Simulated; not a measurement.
A set of 12 reactions (ligand exchange), with CCSD(T)/CBS values in kJ/mol:

```json
{"reaction": "`CO[Si](N)(F)Cl` + H–F → `CO[Si](N)(F)F` + HCl", "ΔE": "-50.1"}
{"reaction": "`B[SiH](N)F` + HCl → `B[SiH](N)Cl` + H–F", "ΔE": "43.0"}
{"reaction": "`ClB1C[SiH]1[GeH3]` + `BC(=C)O` → `BC(=C)[O][GeH3]` + `ClB1C[SiH2]1`", "ΔE": "10.5"}
{"reaction": "`C[Si](O)(O)Br` + H–F → `C[Si](O)(O)F` + HBr", "ΔE": "-51.1"}
{"reaction": "`N#C[Si](F)(F)F` + CH₃SH → `CS[Si](F)(F)F` + `C#N`", "ΔE": "-36.4"}
{"reaction": "`C[CH](Cl)[GeH2][F]` + `O[SiH3]` → `[F][GeH2][O][SiH3]` + `CCCl`", "ΔE": "-66.7"}
{"reaction": "`[CH3][GeH]([F])[CH2]F` + H₂Se → `[CH3][GeH]([F])[SeH]` + `CF`", "ΔE": "-92.8"}
{"reaction": "`C[CH2][Mg][O]C` + CH₃OH → `C[O][Mg][O]C` + `CC`", "ΔE": "-145.4"}
{"reaction": "`F/C=C(\\[SiH3])CF` + `[NH2][AlH][SeH]` → `[SiH3][NH][AlH][SeH]` + `F/C=C\\CF`", "ΔE": "-53.4"}
{"reaction": "`BC1=C(S)C1` + `CNCN` → `BN(C)CN` + `SC1=CC1`", "ΔE": "-100.3"}
{"reaction": "`[OH][Sn][Br]` + H–F → `[F][Sn][Br]` + H₂O", "ΔE": "-38.6"}
{"reaction": "`CN[SiH2]OC` + `F[SiH](F)S` → `CO[SiH2]S[SiH](F)F` + CH₃NH₂", "ΔE": "-6.2"}
```

Program: an electronic-structure code. Geometries: PBE0-D4/def2-TZVP. ΔE: electronic, gas phase. CCSD(T)/CBS is the MP2 limit (def2-TZVPP, def2-QZVPP) plus CCSD(T) − MP2 in def2-TZVPP, frozen cores. This one scheme is used for every species. Double bonds are as drawn, so ΔE can hold a change between cis and trans. DFT in def2-TZVPP. B3LYP here is the variant with VWN-RPA as its local correlation; programs differ in this. Elements past krypton have def2 core potentials. For Br, Ge, Mg, Se, Sn outer-core shells are correlated without core-valence functions, which leaves a few kJ/mol of doubt a bond. Scalar relativity is left out up to krypton. One conformer a species, not always the lowest. Close contacts that the SMILES don't draw, and that count in the energies: Cl···B 2.18 Å in `B[SiH](N)Cl`.

Problem. Give the mean, mean absolute and largest difference (level minus CCSD(T)/CBS, kJ/mol) for: PBE-D4, PBE0-D4, B3LYP-D4, ωB97X-V, PBE0, B3LYP, HF/def2-TZVPP, MP2/def2-TZVPP, CCSD/def2-TZVPP, CCSD(T)/def2-TZVPP, HF/def2-QZVPP, SCS-MP2/def2-QZVPP, HF/CBS(def2), MP2/CBS(def2). (An estimate is asked.)

Solution. The program gave:
```tsv
level	mean	mean absolute	largest
PBE-D4	2.2	9.2	-27.6
PBE0-D4	0.9	6.4	-18.7
B3LYP-D4	-1.0	3.3	10.2
ωB97X-V	-1.2	3.7	-7.1
PBE0	1.0	4.8	-14.9
B3LYP	-0.7	7.3	-14.6
HF/def2-TZVPP	-3.9	18.7	54.0
MP2/def2-TZVPP	-0.7	3.2	-6.9
CCSD/def2-TZVPP	-0.4	5.4	13.0
CCSD(T)/def2-TZVPP	-0.1	3.3	-6.5
HF/def2-QZVPP	-4.7	20.3	56.2
SCS-MP2/def2-QZVPP	-1.8	4.6	-11.0
HF/CBS(def2)	-4.8	20.5	56.5
MP2/CBS(def2)	-0.7	4.3	-9.8
```

The largest T1 diagnostic in the set is 0.015, for `[OH][Sn][Br]` (customary mark 0.02).

CCSD(T)/CBS is a level of theory with its own doubt, and the functionals carry their triple-zeta basis error, so these figures describe this set and don't rank the functionals.

Wall-clock times of runs on species here (2 to 14 atoms): PBE-D4/def2-TZVPP single point (44 runs), 0.2 to 13 s each on 2 to 4 threads, plus one NVIDIA H100 GPU for 2 of the runs; wB97X-V/def2-TZVPP single point (44 runs), 0.4 to 32 s each on 2 to 4 threads, plus one NVIDIA H100 GPU for 2 of the runs; MP2/def2-QZVPP single point (33 runs), 3.7 to 74 s each on 2 to 4 threads, plus one NVIDIA H100 GPU for 4 of the runs; PBE0-D4/def2-TZVP vibrational analysis (35 runs), 0.8 s to 6.5 min each on 2 to 4 threads, plus one NVIDIA H100 GPU for 2 of the runs. They ran on various AMD EPYC, Arm Neoverse and Intel Xeon processors (where recorded). Some hosts and some GPUs were shared, so the times are rough. The program was a development build.
